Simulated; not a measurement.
Cost and result for the atomization energy of `CO[Si](O)(O)O` (12 atoms, 11 bonds).

```xyz
12

C     0.5035   -0.0721    1.8201
O     0.2910   -0.7673    0.6124
Si   -0.1974   -0.0515   -0.7629
O    -0.2677   -1.3060   -1.8049
O    -1.6171    0.7382   -0.6031
O     0.8026    1.1419   -1.2532
H     0.8191   -0.7931    2.5757
H    -0.4114    0.4206    2.1657
H     1.2842    0.6882    1.7129
H    -0.5466   -1.0989   -2.6976
H    -2.3681    0.2108   -0.3291
H     1.7082    0.8892   -1.4358
```

The species carries charge 0 and has multiplicity 1. The structure was optimised at the PBE0-D4/def2-TZVP level. It is one conformer, not always the lowest. Program: an electronic-structure code. All runs use 4 threads of an Arm Neoverse V2 on a shared host. Times are those of one run each, without the atoms' runs, and a repeat can differ threefold. Electronic energies, without spin–orbit coupling; frozen cores. CCSD(T)/CBS adds CCSD(T) − MP2 in def2-TZVPP to the MP2 limit, and its time is that of the two runs behind it. T1 = 0.011. B3LYP takes the VWN-RPA correlation (the form of Gaussian; ORCA's B3LYP/G). HSE06 is the plane-wave form, built on full-range PBE exchange.

CCSD(T)/CBS is a level of theory with its own doubt, some kJ/mol a heavy atom from the limit and from the frozen cores, so smaller differences don't rank the functionals.

```
                            level  functions  wall time
             revPBE-D4/def2-TZVPP        281      2.7 s
  PBE-D4/def2-TZVPP (with forces)        281      2.7 s
               PBE0-D4/def2-TZVPP        281      3.4 s
              BHLYP-D4/def2-TZVPP        281      3.6 s
              HSE06-D4/def2-TZVPP        281      3.6 s
          CAM-B3LYP-D4/def2-TZVPP        281      3.8 s
B3LYP-D4/def2-TZVPP (with forces)        281      5.5 s
            r2SCANh-D4/def2-TZVPP        281        6 s
               ωB97X-V/def2-TZVPP        281      8.5 s
                 CCSD(T)/def2-SVP        118       10 s
                   MP2/def2-QZVPP        535       27 s
               CCSD(T)/def2-TZVPP        281      6 min
                CCSD(T)/CBS(def2)          –    6.5 min
```

Task: What atomization energy does each give, and how far from CCSD(T)/CBS? (An estimate is asked.)

Result: the program gave:
| level | atomization (kJ/mol) | difference from CCSD(T)/CBS | per bond |
| --- | --- | --- | --- |
| revPBE-D4/def2-TZVPP | 4847.8 | -108.9 | -9.9 |
| PBE-D4/def2-TZVPP (with forces) | 4992.1 | 35.4 | 3.2 |
| PBE0-D4/def2-TZVPP | 4874.6 | -82.1 | -7.5 |
| BHLYP-D4/def2-TZVPP | 4722.0 | -234.7 | -21.3 |
| HSE06-D4/def2-TZVPP | 4878.9 | -77.8 | -7.1 |
| CAM-B3LYP-D4/def2-TZVPP | 4946.3 | -10.4 | -0.9 |
| B3LYP-D4/def2-TZVPP (with forces) | 4898.7 | -58.0 | -5.3 |
| r2SCANh-D4/def2-TZVPP | 4887.3 | -69.4 | -6.3 |
| ωB97X-V/def2-TZVPP | 4927.5 | -29.2 | -2.7 |
| CCSD(T)/def2-SVP | 4545.2 | -411.5 | -37.4 |
| MP2/def2-QZVPP | 5034.8 | 78.1 | 7.1 |
| CCSD(T)/def2-TZVPP | 4804.3 | -152.4 | -13.9 |
| CCSD(T)/CBS(def2) | 4956.7 | 0.0 | 0.0 |

At CCSD(T), def2-SVP lies −411.5 kJ/mol from the extrapolated value and def2-TZVPP −152.4 kJ/mol: correlation converges slowly with the basis, and small sets miss more of it in the bonded molecule than in its fragments. In def2-TZVPP, CCSD(T) changes the Hartree–Fock value by +1316.0 kJ/mol (the triples alone add +75.2 kJ/mol) and MP2 changes it by +1454.8 kJ/mol; breaking electron pairs costs correlation energy, which Hartree–Fock lacks. From BLYP to BHLYP (50 % exact exchange), in def2-TZVPP and without D4, the atomization energy moves by −164.1 kJ/mol: exact exchange takes away binding that semilocal exchange gives to molecules.
